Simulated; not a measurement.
CH3B2I (`IB1BC1`). Charge 0, multiplicity 1. I takes the def2 core potential.

```xyz
7

I    -0.344    0.645   -2.900
B     0.073    0.281   -0.883
B     0.863    0.282    0.440
C    -0.596   -0.349    0.249
H     1.619    0.384    1.349
H    -1.532   -0.852    0.473
H    -0.082   -0.392    1.272
```

Q: What are the harmonic wavenumbers in cm⁻¹ at PBE0-D4/def2-TZVP (finite differences of forces, unscaled)? (Estimate.)

A: Computed: 173, 210, 373, 441, 622, 729, 801, 880, 920, 1103, 1408, 1665, 2697, 2724, 3179.

Q: Is this a minimum?

A: Yes, all 15 modes are real.

Q: Give the ideal-gas thermochemistry at 298.15 K and 1 bar (rigid rotor, harmonic oscillator; point group Cs, symmetry number 1).

A: Zero-point energy 107.2 kJ/mol; H(298) − E = 123.0 kJ/mol; entropy 312.3 J/(mol·K), of which translation 172.4, rotation 108.1, vibration 31.8; G(298) − E = 29.9 kJ/mol.

Q: And at 400, 500, 600, 800 and 1000 K?

A: 
```json
{"T (K)": "400", "H − E (kJ/mol)": "131.5", "S (J/mol/K)": "336.8", "G − E (kJ/mol)": "-3.2"}
{"T (K)": "500", "H − E (kJ/mol)": "141.1", "S (J/mol/K)": "358.1", "G − E (kJ/mol)": "-38.0"}
{"T (K)": "600", "H − E (kJ/mol)": "151.5", "S (J/mol/K)": "377.0", "G − E (kJ/mol)": "-74.7"}
{"T (K)": "800", "H − E (kJ/mol)": "174.4", "S (J/mol/K)": "409.9", "G − E (kJ/mol)": "-153.5"}
{"T (K)": "1000", "H − E (kJ/mol)": "199.2", "S (J/mol/K)": "437.6", "G − E (kJ/mol)": "-238.4"}
```

Wall times of runs on this molecule (7 atoms): PBE0-D4/def2-TZVP relaxation, 20 s; PBE0-D4/def2-TZVP vibrational analysis, 86 s. They ran on 2 threads of Arm Neoverse V2. The hosts were shared, and the program was a development build.
